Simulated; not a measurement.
Reactions of CH₃BFNS, SMILES `N=CB(F)S`.

Program: an electronic-structure code. Geometries: PBE0-D4/def2-TZVP. ΔE: electronic, gas phase. CBS: MP2 limit from def2 TZ/QZ plus the TZ coupled-cluster correction, frozen cores. This one scheme is used for every species. DFT in def2-TZVPP. Elements past krypton have def2 core potentials. For Ge, Se, Te outer-core shells are correlated without core-valence functions, which leaves a few kJ/mol of doubt a bond. Scalar relativity is left out up to krypton. Each species was taken in one conformer, which may not be the lowest.

```json
{"reaction": "`N=CB(F)S` + `C[CH2][GeH2][CH3]` → `CCB(F)S` + `[CH3][GeH2][CH]=N`", "ωB97M-V (eV)": "-0.01", "MP2/CBS(def2) (eV)": "0.02", "PBE-D4 (eV)": "-0.01"}
{"reaction": "`N=CB(F)S` + H₂ → `FBS` + `C=N`", "ωB97M-V (eV)": "-0.15", "MP2/CBS(def2) (eV)": "-0.11", "PBE-D4 (eV)": "-0.06"}
{"reaction": "`N=CB(F)S` + `C[Se]C` → `FBS` + `C[Se]CC=N`", "ωB97M-V (eV)": "0.20", "MP2/CBS(def2) (eV)": "0.13", "PBE-D4 (eV)": "0.20"}
{"reaction": "`N=CB(F)S` + `N[SiH](F)Cl` → `FB(S)Cl` + `N=C[SiH](N)F`", "ωB97M-V (eV)": "0.37", "MP2/CBS(def2) (eV)": "0.40", "PBE-D4 (eV)": "0.33"}
{"reaction": "`N=CB(F)S` + `NC[SiH3]` → `NB(F)S` + `N=CC[SiH3]`", "ωB97M-V (eV)": "-1.85", "MP2/CBS(def2) (eV)": "-1.91", "PBE-D4 (eV)": "-1.78"}
{"reaction": "`N=CB(F)S` + `C=COC(C)C` → `CC(C)OB(F)S` + `C=CC=N`", "ωB97M-V (eV)": "-1.67", "MP2/CBS(def2) (eV)": "-1.74", "PBE-D4 (eV)": "-1.54"}
{"reaction": "`N=CB(F)S` + `[SiH3][TeH]` → `N=C[Te][SiH3]` + `FBS`", "ωB97M-V (eV)": "0.33", "MP2/CBS(def2) (eV)": "0.16", "PBE-D4 (eV)": "0.15"}
{"reaction": "`N=CB(F)S` + `BO` → `BOC=N` + `FBS`", "ωB97M-V (eV)": "0.36", "MP2/CBS(def2) (eV)": "0.41", "PBE-D4 (eV)": "0.37"}
```

(1) Give the CCSD(T)/CBS values in the same order. (An estimate is asked.)

Largest T1 diagnostic: 0.015, for `BOC=N`.

Results:

(1) The program gave: 0.01, -0.15, 0.18, 0.40, -1.83, -1.71, 0.25, 0.41 eV.

Wall-clock times of runs on species here (2 to 16 atoms): PBE-D4/def2-TZVPP single point (22 runs), 0.1 to 4.1 s each on 2 to 4 threads, plus one NVIDIA H100 GPU for 2 of the runs; PBE0-D4/def2-TZVP vibrational analysis (17 runs), 0.15 s to 2.5 min each on 2 to 4 threads, plus one NVIDIA H100 GPU for one of the runs. They ran on various AMD EPYC, Arm Neoverse and Intel Xeon processors (where recorded). Some hosts and some GPUs were shared, and the program was a development build.
